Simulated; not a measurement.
Values are calculated unless marked as measured or tabulated.
The thorium ion Th2+, configuration [Hg] 5f1 6p5.5 6d1 6f0.5 (fractional occupations, a model configuration). Code: a radial shooting solver on a logarithmic mesh with Libxc functionals. Model: scalar-relativistic Kohn-Sham, r2SCAN, spin-polarised, spherical densities, finite nucleus; open shells are filled with parallel spins first (spin-orbit coupling, left out, can overturn this in heavy ions); meta-GGA in the generalised Kohn-Sham scheme; Fermi nuclear charge, rms radius 5.7848 fm.

Unscreened Slater integrals over Kohn-Sham orbitals (hartree). They are taken over the spin-up orbitals. Empty in this configuration: 7s.

integral       value
F0(6f,6f)    0.13617
F2(6f,6f)   0.075079
F4(6f,6f)   0.050692
F6(6f,6f)   0.037732
F0(6f,6d)    0.16845
F2(6f,6d)   0.045252
F4(6f,6d)   0.020699
G1(6f,6d)   0.019550
G3(6f,6d)   0.013519
G5(6f,6d)   0.010070
F0(6f,5f)    0.17544
F2(6f,5f)   0.025368
F4(6f,5f)   0.010024
F6(6f,5f)  0.0061313
G0(6f,5f)  0.0080588
G2(6f,5f)  0.0084517
G4(6f,5f)  0.0063290
G6(6f,5f)  0.0048587
F0(6f,6p)    0.17310
F2(6f,6p)   0.027997
G2(6f,6p)  0.0033507
G4(6f,6p)  0.0031197
F0(6f,7s)    0.16377
G3(6f,7s)   0.033278
F0(6d,6d)    0.33172
F2(6d,6d)    0.17795
F4(6d,6d)    0.11958
F0(6d,5f)    0.39322
F2(6d,5f)    0.15223
F4(6d,5f)   0.087515
G1(6d,5f)    0.11114
G3(6d,5f)   0.080174
G5(6d,5f)   0.059596
F0(6d,6p)    0.38201
F2(6d,6p)    0.18433
G1(6d,6p)    0.19927
G3(6d,6p)    0.12610
F0(6d,7s)    0.27901
G2(6d,7s)   0.098022
F0(5f,5f)    0.57114
F2(5f,5f)    0.27812
F4(5f,5f)    0.17867
F6(5f,5f)    0.13002
F0(5f,6p)    0.51075
F2(5f,6p)    0.24370
G2(5f,6p)    0.18632
G4(5f,6p)    0.13365
F0(5f,7s)    0.30966
G3(5f,7s)   0.029968
F0(6p,6p)    0.47891
F2(6p,6p)    0.26312
F0(6p,7s)    0.30273
G1(6p,7s)   0.032786
F0(7s,7s)    0.25100

Derived for the open shells (J is the average intra-shell exchange parameter used in DFT+U). 5f: F4/F2 = 0.642, F6/F2 = 0.468, J = (286 F2 + 195 F4 + 250 F6)/6435 = 0.02283 hartree. 6p: J = F2/5 = 0.05262 hartree. 6d: Racah B = F2/49 - 5 F4/441 = 0.002276 hartree, C = 35 F4/441 = 0.009490 hartree, C/B = 4.17, F4/F2 = 0.672, J = (F2 + F4)/14 = 0.02125 hartree. 6f: F4/F2 = 0.675, F6/F2 = 0.503, J = (286 F2 + 195 F4 + 250 F6)/6435 = 0.006339 hartree.

The calculation behind this took 0.46 s of wall time on one thread (processor not recorded).
